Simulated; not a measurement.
Q: Charge is removed step by step from the 5d up level of La, starting from [Xe] 5d(up 1, down 0) 6s2. Level of theory: scalar-relativistic Kohn-Sham, LDA (Slater exchange, Perdew-Wang correlation), spin-polarised, spherical densities, point nucleus (a radial shooting solver on a logarithmic mesh with Libxc functionals). At the starting occupation the eigenvalue is -3.391 eV. Estimate the energy to remove one whole electron from this level, the eigenvalue at the end, and how far E(n) bends from a straight line.

A: Delta-SCF 6.627 eV; final eigenvalue -10.091 eV; the deviation from the straight line is -0.839 eV at 0.5 electron removed, the largest on the grid computed. Slater's transition state (half an electron removed) gives 6.569 eV. Integrating minus the eigenvalue over the occupation (Janak's theorem) gives 6.626 eV. In this scalar-relativistic scheme the density is built from large components alone, so the theorem holds only approximately. The mean slope of the eigenvalue, de/dn, is 6.70 eV per electron.

Time and hardware: 5 timed runs behind this took 0.31 to 0.33 s of wall time each (median 0.31 s), on one thread (processor not recorded).
